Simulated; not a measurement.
The gradient vanishes at this geometry of InI3 (point group D3h).

```xyz
4

In    -0.0003     0.0001     0.0000
I      2.4938    -0.1158    -0.8607
I     -0.6679    -1.1696     2.2717
I     -1.8256     1.2853    -1.4110
```
Charge 0, spin multiplicity 1.

Task: A frequency calculation with PBE0/def2-TZVP with def2 ECPs, restricted follows. What does it show?

Result: Minimum. Modes (cm⁻¹): 46, 46, 66, 149, 230, 230.
